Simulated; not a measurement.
Total energies of Ag(pzH)Me (C₄H₇AgN₂) from the program at PBE0-D4/def2-TZVPD, gas phase (1 Eh = 27.2114 eV = 2625.5 kJ/mol). The reference geometry is relaxed at PBE-D4/def2-SVP.

Cartesian coordinates in Å:
```
Ag -0.4121 0.9504 -1.2555
N 0.1978 -0.4067 0.3267
C 0.8587 -1.5767 0.3141
C 1.0122 -2.0787 1.6269
C 0.3975 -1.1318 2.4447
N -0.0707 -0.1572 1.6216
H 1.1918 -2.0002 -0.6402
H 1.5035 -3.0049 1.9397
H 0.2612 -1.0803 3.5303
H -0.5763 0.6966 1.8658
C -1.0075 2.2625 -2.7311
H -0.5415 3.2593 -2.5870
H -2.1099 2.3888 -2.7283
H -0.7048 1.8788 -3.7277
```

```
                 state   geometry  energy (Eh)
      charge 0 singlet  reference   -412.90403
     charge -1 doublet  reference   -412.88226
free Ag atom (doublet)          –   -146.96650
 free N atom (quartet)          –    -54.54388
 free C atom (triplet)          –    -37.80543
 free H atom (doublet)          –     -0.50104
```

In the def2 sets Ag takes a core potential; there is no spin–orbit coupling.

Task: Work out the vertical electron affinity, to the doublet.

Result: E(charge 0 singlet) − E(charge -1 doublet) = -412.90403 − (-412.88226) = -0.02177 Eh = -0.59 eV; negative, so the extra electron isn't bound.

Task: What is the binding energy per atom against free atoms?

Result: Atoms: 1 × (-146.96650) + 2 × (-54.54388) + 4 × (-37.80543) + 7 × (-0.50104) = -410.78326 Eh. Binding: -410.78326 − (-412.90403) = 2.12077 Eh = 57.71 eV, or 4.12 eV for each of 14 atoms (no zero-point energy, no counterpoise term).

At PBE0-D4/def2-TZVPD the highest occupied level of the charge -1 doublet lies above zero (up to 1.70 eV). By energy differences it is unbound by 0.59 eV (vertical, to the charge 0 singlet, at PBE0-D4/def2-TZVPD) and held by the finite basis.

Of two timed runs behind this (PBE0-D4/def2-TZVPD single point; inputs of 14 atoms), the shorter took 7 s of wall time and the longer 2.9 min, on 4 threads of Intel Xeon at 2.7 GHz. Launch command: `dft run in.yaml --threads 4 --pin off --events-out ev --progress --plain --max-ram 4787MiB`. The hosts were shared with other jobs. The program was a development build.
